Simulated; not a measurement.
Q: Pa IV, configuration [Hg] 5f2 6p5.75 6f0.25 (fractional occupations, a model configuration). All-electron calculation, scalar-relativistic Kohn-Sham, OLYP, spin-polarised, spherical densities, finite nucleus; open shells are filled with parallel spins first (spin-orbit coupling, left out, can overturn this in heavy ions); Fermi nuclear charge, rms radius 5.6995 fm. Program: a radial shooting solver on a logarithmic mesh with Libxc functionals. Some entries of the table are withheld. Estimate them.

| orbital | occ. | eigenvalue (eV) | <r^2> (bohr^2) | r(max) (bohr) |
|---|---|---|---|---|
| 1s up | 1 | -112901.6 | 0.0002702 | 0.008291 |
| 1s down | 1 | -112901.6 | 0.0002702 | 0.008291 |
| 2s up | 1 | -21053.69 | 0.004041 | 0.04914 |
| 2s down | 1 | -21053.68 | 0.004041 | 0.04914 |
| 2p up | 3 | -17575.05 | 0.003591 | 0.04185 |
| 2p down | 3 | -17575.04 | 0.003591 | 0.04185 |
| 3s up | 1 | -5315.607 | 0.02587 | 0.1390 |
| 3s down | 1 | -5315.426 | 0.02587 | 0.1390 |
| 3p up | 3 | -4346.479 | 0.02762 | 0.1414 |
| 3p down | 3 | -4346.291 | 0.02762 | 0.1414 |
| 3d up | 5 | -3489.096 | 0.02297 | 0.1155 |
| 3d down | 5 | -3488.949 | 0.02297 | 0.1155 |
| 4s up | 1 | -1362.729 | 0.1198 | 0.3096 |
| 4s down | 1 | -1362.598 | 0.1198 | 0.3096 |
| 4p up | 3 | -1045.672 | 0.1394 | 0.3303 |
| 4p down | 3 | -1045.557 | 0.1394 | 0.3304 |
| 4d up | 5 | -721.0351 | 0.1524 | 0.3335 |
| 4d down | 5 | -720.9106 | 0.1524 | 0.3335 |
| 4f up | 7 | -374.9042 | 0.1534 | 0.2903 |
| 4f down | 7 | -374.7181 | 0.1534 | 0.2903 |
| 5s up | 1 | -319.2114 | 0.5197 | 0.6461 |
| 5s down | 1 | -318.6117 | 0.5187 | 0.6458 |
| 5p up | 3 | -221.8717 | 0.6614 | 0.7176 |
| 5p down | 3 | -221.0551 | 0.6593 | 0.7171 |
| 5d up | 5 | -118.0963 | 0.9322 | 0.8148 |
| 5d down | 5 | -116.9768 | 0.9276 | 0.8134 |
| 6s up | 1 | -70.2239 | 2.487 | 1.381 |
| 6s down | 1 | -68.6895 | 2.504 | 1.382 |
| 6p up | 3 | -46.2788 | 3.623 | 1.635 |
| 6p down | 2.75 | -44.9999 | 3.692 | 1.641 |
| 5f up | 2 | -26.6014 | (1) | 1.101 |
| 5f down | 0 | -25.2359 | (2) | 1.097 |
| 6d up | 0 | -23.1560 | 7.369 | 2.191 |
| 6d down | 0 | -22.6185 | 7.889 | 2.227 |
| 7s down | 0 | -22.4480 | 12.74 | 3.225 |
| 7s up | 0 | -22.3338 | 12.32 | 3.138 |
| 7p up | 0 | -16.7196 | 18.19 | 3.801 |
| 6f up | 0.25 | -9.7785 | 29.46 | 4.502 |

A: 
(1) 5f up <r^2> (bohr^2): 2.536
(2) 5f down <r^2> (bohr^2): 2.634

The calculation behind this took 0.33 s of wall time on one thread (processor not recorded).
